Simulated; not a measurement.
**Nudged elastic band run: CH7AlBSi, charge +1**

Input:

```yaml
crystal:
  periodic: [false, false, false]
  atoms:
    - { symbol: B, position_ang: [-0.092626, 1.460025, 0.107907] }
    - { symbol: C, position_ang: [-0.794276, 0.070851, 0.254983] }
    - { symbol: Al, position_ang: [-0.139499, -0.557674, 1.936021] }
    - { symbol: Si, position_ang: [0.28675, -0.857216, -1.187208] }
    - { symbol: H, position_ang: [1.004297, 1.644936, 0.60333] }
    - { symbol: H, position_ang: [-0.596513, 2.336775, -0.535221] }
    - { symbol: H, position_ang: [-1.863315, -0.006425, 0.01201] }
    - { symbol: H, position_ang: [0.606594, -0.930961, 3.290363] }
    - { symbol: H, position_ang: [0.853868, 0.215608, -2.082038] }
    - { symbol: H, position_ang: [-0.68265, -1.766943, -1.881927] }
    - { symbol: H, position_ang: [1.417378, -1.608954, -0.51822] }
total_charge: 1
basis:
  gaussian: { orbitals: "6-31G" }
hamiltonian:
  xc: pbe
  dispersion: d4
neb:
  order_check: false
  images: 5
  f_tol: 0.05
  max_iterations: 60
  initial_path: idpp
  final_atoms:
    - { symbol: B, position_ang: [-0.39409942, 1.42646939, 0.01738337] }
    - { symbol: C, position_ang: [-0.77052586, -0.05723191, 0.32837427] }
    - { symbol: Al, position_ang: [0.18605578, -0.37710314, 1.95420017] }
    - { symbol: Si, position_ang: [0.33648054, -0.90534789, -1.14358932] }
    - { symbol: H, position_ang: [0.68503636, 1.86816323, 0.37029468] }
    - { symbol: H, position_ang: [-1.13095109, 2.13221591, -0.61011839] }
    - { symbol: H, position_ang: [-1.81817789, -0.36998361, 0.21714574] }
    - { symbol: H, position_ang: [1.14632738, -0.45712198, 3.220927] }
    - { symbol: H, position_ang: [1.68014362, -1.27936373, -0.54895258] }
    - { symbol: H, position_ang: [0.5276722, 0.12664654, -2.22476589] }
    - { symbol: H, position_ang: [-0.44795361, -2.10732081, -1.58089906] }
```

Command:

```bash
$ dft run input.yaml --threads 1 --pin off --max-ram 2048MiB --backend cpu --events-out ev --progress --plain --runs-dir out
```

Output, in part (warnings, iteration lines, the closing report on the highest movable image, with atoms numbered from 0):

```
NEB end point (image 0): max|allowed force component| = 1.224e-2 eV/Å (the criterion of neb.relax_end_points is 1.000e-2)
NEB end point (image 6): max|allowed force component| = 1.160e-2 eV/Å (the criterion of neb.relax_end_points is 1.000e-2)
NEB iter   1: max|band force component| = 1.028e0 eV/Å  barrier→ = 0.1771 eV  barrier← = 0.1773 eV  Δτ_max = 0.1693 Å  (173 SCF iters)
NEB iter   2: max|band force component| = 1.635e-1 eV/Å  barrier→ = 0.0574 eV  barrier← = 0.0576 eV  CI = image 3  Δτ_max = 0.0815 Å  (113 SCF iters)
NEB iter   3: max|band force component| = 2.896e-1 eV/Å  barrier→ = 0.0458 eV  barrier← = 0.0460 eV  CI = image 3  Δτ_max = 0.0410 Å  (114 SCF iters)
NEB iter   4: max|band force component| = 6.102e-2 eV/Å  barrier→ = 0.0399 eV  barrier← = 0.0401 eV  CI = image 3  Δτ_max = 0.0638 Å  (113 SCF iters)
NEB iter   5: max|band force component| = 6.288e-2 eV/Å  barrier→ = 0.0381 eV  barrier← = 0.0383 eV  CI = image 3  Δτ_max = 0.0319 Å  (113 SCF iters)
NEB iter   6: max|band force component| = 3.948e-2 eV/Å  barrier→ = 0.0372 eV  barrier← = 0.0374 eV  CI = image 3  Δτ_max = 0.0000 Å  (239 SCF iters)
Total energy: -16280.40806026 eV, -598.2939609575 hartree
Atom 0 at    -0.575239     1.372988    -0.001408 Å, force    -0.011938    -0.039518    -0.004837 eV/Å
Atom 1 at    -0.643367    -0.144140     0.366497 Å, force     0.003523    -0.003250     0.009112 eV/Å
Atom 2 at     0.391577    -0.111514     1.980967 Å, force    -0.003948     0.006563    -0.023700 eV/Å
Atom 3 at     0.375232    -1.003414    -1.164498 Å, force    -0.011966     0.012612     0.022662 eV/Å
Atom 4 at     0.367807     2.048827     0.381164 Å, force     0.006765     0.002448     0.007421 eV/Å
Atom 5 at    -1.409427     1.900416    -0.681713 Å, force     0.010640     0.003266    -0.006027 eV/Å
Atom 6 at    -1.627548    -0.640011     0.362797 Å, force     0.011798     0.001598     0.002740 eV/Å
Atom 7 at     1.348173     0.140050     3.228888 Å, force    -0.003107     0.005652    -0.003168 eV/Å
Atom 8 at     1.474353    -0.060680    -1.580641 Å, force     0.009490     0.010587     0.003506 eV/Å
Atom 9 at    -0.654177    -1.204001    -2.236842 Å, force    -0.010214     0.008295    -0.005640 eV/Å
Atom 10 at     0.952626    -2.298499    -0.655209 Å, force    -0.001043    -0.008253    -0.002069 eV/Å
Dipole moment:     0.101260    -0.073820     0.897039 e Å
```

It converged. A vibrational analysis at the climbing image gives one clearly imaginary mode, 92i cm⁻¹: a first-order saddle point. Limits of this set-up: no polarisation functions, the dipole of an ion depends on the origin.

Final band (atoms are numbered from 1 in the order of the input):

| image | path coordinate (Å) | energy (kJ/mol) | dihedral Al3–C2–Si4–H10 (°) |
| --- | --- | --- | --- |
| 0 | 0.00 | 0.0 | 112 |
| 1 | 0.75 | 1.1 | 133 |
| 2 | 1.51 | 3.0 | 151 |
| 3 | 2.26 | 3.6 | 169 |
| 4 | 3.08 | 2.3 | -171 |
| 5 | 3.89 | 0.9 | -150 |
| 6 | 4.71 | 0.0 | -129 |

Run time: 100 s on 1 thread of Arm Neoverse V1, with other jobs on the host, peak memory 0.11 GiB.
